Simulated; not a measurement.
Eu LI, 13 electrons, occupied as [Ne] 3s2 3p1. All-electron calculation, scalar-relativistic Kohn-Sham, SCAN, spin-polarised, spherical densities, finite nucleus; open shells are filled with parallel spins first (spin-orbit coupling, left out, can overturn this in heavy ions); meta-GGA in the generalised Kohn-Sham scheme; Fermi nuclear charge, rms radius 5.1115 fm. Program: a radial shooting solver on a logarithmic mesh with Libxc functionals.

Local quantities along the radius. ELF = 1/(1 + alpha^2) is the electron localisation function; alpha = (tau - tau_W)/tau_unif compares the Pauli kinetic energy density with that of the uniform gas (summed over spins); 4 pi r^2 rho is in e/bohr. tau is taken from the large components.

r (bohr)	ELF	alpha	4 pi r^2 rho
0.0007966	1.000	0.01988	2.657
0.0009887	1.000	0.01996	3.807
0.001227	1.000	0.02032	5.423
0.001523	1.000	0.02101	7.667
0.00189	1.000	0.02213	10.74
0.002346	0.999	0.02383	14.88
0.002911	0.999	0.02632	20.32
0.003613	0.999	0.02996	27.28
0.004485	0.999	0.03537	35.85
0.005566	0.998	0.04357	45.88
0.006908	0.997	0.05650	56.82
0.008573	0.994	0.07788	67.61
0.01064	0.987	0.1153	76.65
0.01321	0.967	0.1852	82.09
0.01639	0.906	0.3225	82.54
0.02034	0.740	0.5931	78.18
0.02525	0.473	1.055	71.74
0.03133	0.310	1.490	68.21
0.03889	0.342	1.388	72.33
0.04826	0.549	0.9061	84.11
0.0599	0.763	0.5569	95.83
0.07434	0.850	0.4200	95.38
0.09226	0.823	0.4640	76.90
0.1145	0.545	0.9131	49.02
0.1421	0.166	2.244	28.37
0.1764	0.210	1.937	21.40
0.2189	0.688	0.6738	18.89
0.2717	0.889	0.3538	12.33
0.3372	0.837	0.4406	4.769
0.4185	0.464	1.076	0.9731
0.5194	0.043	4.697	0.09271
0.6446	0.001	38.85	0.003531

On this mesh the ELF has minima near r = 0.035, 0.16 bohr, which separate the shells, and maxima near 0.083 (0.85), 0.27 (0.89).

Time and hardware: the calculation behind this needed 0.21 s (wall time) on one thread of Arm Neoverse N1. The host was shared, so the time is rough.
